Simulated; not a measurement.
Cost and result for the atomization energy of C$_{2}$H$_{6}$SZn (`C[S][Zn][CH3]`) (10 atoms, 9 bonds).

Cartesian coordinates in Å:
```
C -2.246 -0.652 0.469
S -0.992 -0.130 1.688
Zn 0.733 0.275 0.429
C 2.286 0.643 -0.666
H -2.473 0.140 -0.244
H -1.943 -1.552 -0.064
H -3.153 -0.876 1.032
H 3.115 0.994 -0.046
H 2.610 -0.257 -1.193
H 2.063 1.415 -1.406
```

The species carries charge 0 and has multiplicity 1. For Zn the d shell is correlated and the shells below it are frozen. Scalar relativity is left out up to krypton. All single points use the PBE0-D4/def2-TZVP geometry. It is one conformer, not always the lowest. Program: an electronic-structure code. All runs use 4 threads of an Arm Neoverse V2 on a shared host. Times are those of one run each, without the atoms' runs, and a repeat can differ threefold. Electronic energies, without spin–orbit coupling; frozen cores. CCSD(T)/CBS adds CCSD(T) − MP2 in def2-TZVPP to the MP2 limit, and its time is that of the two runs behind it. T1 = 0.013. With those shells the extrapolation isn't a true limit. B3LYP takes the VWN-RPA correlation (the form of Gaussian; ORCA's B3LYP/G). HSE06 is the plane-wave form, built on full-range PBE exchange.

CCSD(T)/CBS is a level of theory with its own doubt, some kJ/mol a heavy atom from the limit and from the frozen cores, so smaller differences don't rank the functionals.

| level | functions | wall time | atomization (kJ/mol) | difference from CCSD(T)/CBS | per bond |
| --- | --- | --- | --- | --- | --- |
| LDA (SPW92)/def2-TZVPP | 252 | 1.2 s | 3750.9 | 449.1 | 49.9 |
| PBE0-D4/def2-TZVPP | 252 | 3.6 s | 3316.7 | 14.9 | 1.7 |
| HSE06-D4/def2-TZVPP | 252 | 3.7 s | 3319.0 | 17.2 | 1.9 |
| CAM-B3LYP-D4/def2-TZVPP | 252 | 3.9 s | 3302.3 | 0.5 | 0.1 |
| CCSD(T)/def2-SVP | 107 | 4.3 s | 3115.5 | -186.3 | -20.7 |
| B3LYP-D4/def2-TZVPP (with forces) | 252 | 5.5 s | 3283.0 | -18.8 | -2.1 |
| B2PLYP/def2-TZVPP | 252 | 5.5 s | 3257.7 | -44.1 | -4.9 |
| r2SCANh-D4/def2-TZVPP | 252 | 6 s | 3312.9 | 11.1 | 1.2 |
| PBE-QIDH/def2-TZVPP | 252 | 6 s | 3302.0 | 0.2 | 0.0 |
| B97M-V/def2-TZVPP | 252 | 8 s | 3305.8 | 4.0 | 0.4 |
| MP2/def2-QZVPP | 464 | 27 s | 3309.6 | 7.8 | 0.9 |
| CCSD(T)/def2-TZVPP | 252 | 2.4 min | 3219.1 | -82.7 | -9.2 |
| CCSD(T)/CBS(def2) | – | 2.9 min | 3301.8 | 0.0 | 0.0 |

In def2-TZVPP, CCSD(T) changes the Hartree–Fock value by +772.3 kJ/mol (the triples alone add +44.4 kJ/mol) and MP2 changes it by +813.1 kJ/mol; breaking electron pairs costs correlation energy, which Hartree–Fock lacks. From BLYP to BHLYP (50 % exact exchange), in def2-TZVPP and without D4, the atomization energy moves by −27.1 kJ/mol: exact exchange takes away binding that semilocal exchange gives to molecules. Leaving LDA and LC-ωPBE aside and taking each functional with its dispersion term where it has one, the values, not all of them listed here, spread over 133.8 kJ/mol, from BHLYP-D4 to PBE-D4. LDA lies +418.4 kJ/mol from PBE without D4, its usual overbinding.
